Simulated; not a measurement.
Trial structure: TaS, multiplicity 4.

```xyz
2

Ta     0.0021     0.0291    -1.2284
S     -0.0021    -0.0291     1.2284
```
Charge 0, spin multiplicity 4.

Q: What does the optimisation end at, by B3LYP (VWN5)/def2-TZVP with def2 ECPs, unrestricted?

A: After 6 energy evaluations the energy has fallen by 19.4 kcal/mol and the intended bonds are there. The end point (C∞v): minimum.

Final geometry:
```xyz
2

Ta     0.0018     0.0255    -1.0762
S     -0.0018    -0.0255     1.0762
```

At this level the state lies 5.19 kcal/mol above the end found at multiplicity 2, a state with doubts of its own. At the end point <S²> = 3.78. Spin–orbit coupling is left out, which matters for heavy atoms. Bonds are judged by distance (1.2 times the sum of covalent radii, 1.32 for bridging hydrogen, 1.5 where pieces are held stiffly; atoms across a flat four-ring of two O, N, S or halogen bridges, and doubly bridged s-block atoms, are not joined).
